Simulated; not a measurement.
```yaml
crystal:
  periodic: [false, false, false]
  atoms:
    - {symbol: B, position_ang: [-0.427939, 0.328821, -0.267251]}
    - {symbol: C, position_ang: [0.376704, 0.669783, 0.093218]}
    - {symbol: C, position_ang: [0.479654, -0.131005, 0.129489]}
    - {symbol: C, position_ang: [-0.333569, -0.510793, 0.211439]}
    - {symbol: H, position_ang: [-0.770396, 0.577481, -0.874067]}
    - {symbol: H, position_ang: [0.734018, 1.364159, 0.068636]}
    - {symbol: H, position_ang: [1.217416, -0.515131, 0.009598]}
    - {symbol: H, position_ang: [-0.501712, -1.256137, -0.153884]}
    - {symbol: H, position_ang: [-0.659049, -0.619125, 0.922355]}
basis:
  gaussian: {orbitals: cc-pVTZ}
hamiltonian: {xc: {name: PBE0}}
scf: {lower_state_search: off}
```

```sh
$ dft run in.yaml --threads 2 --pin off --events-out ev --progress --plain --max-ram 4352MiB
```

Shortened log:

```
Functional definition: PBE0
1031 factors; their error is unknown
mean field evaluation 1: about -3723.1066 eV, gradient 1.9e2 eV
mean field evaluation 2: about -3558.4004 eV, gradient 3.1e2 eV
mean field evaluation 4: about -3776.7454 eV, gradient 1.2e1 eV
mean field evaluation 8: about -3776.9777 eV, gradient 2.1e-1 eV
mean field evaluation 16: about -3776.9731 eV, gradient 1.0e-4 eV
mean field -3776.97310047 eV, -138.8012013179 hartree, gradient 9.3e-6 eV, S^2 0.000000; 0 other end points of the search recorded, 0 dependent functions left out
reference -3776.97312634 eV, -138.8012022686 hartree; 14, 14 occupied and 176, 176 virtual orbitals, 1031 factors
Total energy: -3776.97312634 eV, -138.8012022686 hartree
Checks for a lower state left out: stability, starts, cluster_reference, orbital_swaps, neighbouring_geometries, increment
```

In this input the geometry is squeezed to about two thirds of its size. The run converged. The result belongs to that input, not to the molecule as meant.
